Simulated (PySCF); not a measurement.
Species: C5H10BNO.
SMILES: `CC#CB(N)OCC`

Computed with PySCF at PBE0/def2-SVPD, non-relativistic, on one gas-phase PBE0-D3(BJ)/def2-SVP geometry that isn't relaxed in the solvent. The solvent is an IEF-PCM continuum (cavity from Bondi-type radii × 1.2), and excitations are vertical TDDFT with non-equilibrium linear response and a frozen core. Only the electrostatic response of the medium enters.

Gas-phase singlets (H = HOMO, L = LUMO):

| state | E (eV) | λ (nm) | f | leading configuration |
| --- | --- | --- | --- | --- |
| S1 | 5.653 | 219 | 0.000 | H-1→L 91% |
| S2 | 6.141 | 202 | 0.078 | H→L 51% |
| S3 | 6.502 | 191 | 0.005 | H→L+1 51% |
| S4 | 6.632 | 187 | 0.086 | H-2→L 49% |
| S5 | 6.681 | 186 | 0.025 | H→L+1 36% |

Q: What are the lowest 5 singlets in dichloromethane (ε = 8.93)?

A: 
```json
{"state": "S1", "E (eV)": "5.662", "λ (nm)": "219", "f": "0.000", "leading configuration": "H-1→L 93%", "change by rank (eV)": "+0.009"}
{"state": "S2", "E (eV)": "6.130", "λ (nm)": "202", "f": "0.132", "leading configuration": "H→L 59%", "change by rank (eV)": "-0.011"}
{"state": "S3", "E (eV)": "6.580", "λ (nm)": "188", "f": "0.024", "leading configuration": "H→L+1 48%", "change by rank (eV)": "+0.078"}
{"state": "S4", "E (eV)": "6.607", "λ (nm)": "188", "f": "0.112", "leading configuration": "H-2→L 52%", "change by rank (eV)": "-0.025"}
{"state": "S5", "E (eV)": "6.728", "λ (nm)": "184", "f": "0.007", "leading configuration": "H→L+1 41%", "change by rank (eV)": "+0.047"}
```

Q: How does the list change in acetone (ε = 20.49)?

A: 
```csv
state,E (eV),λ (nm),f,leading configuration,change by rank (eV)
S1,5.663,219,0.000,H-1→L 93%,+0.010
S2,6.137,202,0.129,H→L 59%,-0.004
S3,6.590,188,0.029,H→L+1 46%,+0.088
S4,6.615,187,0.103,H-2→L 49%,-0.017
S5,6.735,184,0.007,H→L+1 41%,+0.054
```

Q: How do the frontier levels move from gas to acetone?

A: 
```json
{"orbital": "LUMO+2", "gas (eV)": "0.90", "solvent (eV)": "0.97", "change (eV)": "+0.07"}
{"orbital": "LUMO+1", "gas (eV)": "0.44", "solvent (eV)": "0.42", "change (eV)": "-0.02"}
{"orbital": "LUMO", "gas (eV)": "0.07", "solvent (eV)": "-0.08", "change (eV)": "-0.15"}
{"orbital": "HOMO", "gas (eV)": "-7.27", "solvent (eV)": "-7.40", "change (eV)": "-0.13"}
{"orbital": "HOMO-1", "gas (eV)": "-7.50", "solvent (eV)": "-7.66", "change (eV)": "-0.16"}
{"orbital": "HOMO-2", "gas (eV)": "-7.67", "solvent (eV)": "-7.85", "change (eV)": "-0.18"}
{"orbital": "HOMO-3", "gas (eV)": "-8.61", "solvent (eV)": "-8.77", "change (eV)": "-0.16"}
```

The HOMO–LUMO gap goes from 7.34 to 7.32 eV. Rows go by rank; for LUMO+2 the atom shares or the degeneracy differ between the runs, so the row needn't follow one orbital.

The values belong to the conformer `[CH3:1][C:2]#[C:3][B:4]([NH2:5])[O:6][CH2:7][CH3:8]`: C3–B4–O6–C7 -3°, B4–O6–C7–C8 -88°, H–N5–B4–C3 180°, H–N5–B4–C3 -1°.

Time and hardware: 3 timed runs behind this (TDDFT PBE0/def2-SVPD; inputs of 18 atoms) took 46 to 57 s of wall time each, on one thread of Intel Xeon Platinum 8488C. The hosts were shared, so the times are rough.
